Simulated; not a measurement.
One group Y is varied and pulled off as a radical: football cage [(HSn)11(YSn)O14(OH)6]2+, five-coordinate site. Gas-phase values, no solvent. Each species was relaxed from one start; no search for lower structures was made at this level. In the def2 sets, heavy atoms carry core potentials. Strings in code marks are SMILES.

The numbers are results of CAM-B3LYP-D3(BJ)/def2-SVP // PBE-D3(BJ)/def2-SVP, not measurements.

| species | HOMO (eV) | LUMO (eV) |
|---|---|---|
| group removed as a radical | – | – |
| Y = methyl | -14.69 | -6.42 |
| Y = isopropyl | -13.99 | -6.36 |
| Y = n-butyl (football cage [(HSn)11(n-butylSn)O14(OH)6]2+, five-coordinate site) | -14.11 | -6.35 |
| Y = tert-butyl (football cage [(HSn)11(tert-butylSn)O14(OH)6]2+, five-coordinate site) | -13.69 | -6.34 |
| Y = vinyl | -14.40 | -6.41 |
| Y = allyl (football cage [(HSn)11(allylSn)O14(OH)6]2+, five-coordinate site) | -12.99 | -6.40 |
| Y = benzyl (football cage [(HSn)11(benzylSn)O14(OH)6]2+, five-coordinate site) | -12.76 | -6.36 |
| Y = trifluoromethyl (football cage [(HSn)11(trifluoromethylSn)O14(OH)6]2+, five-coordinate site) | -14.85 | -6.66 |
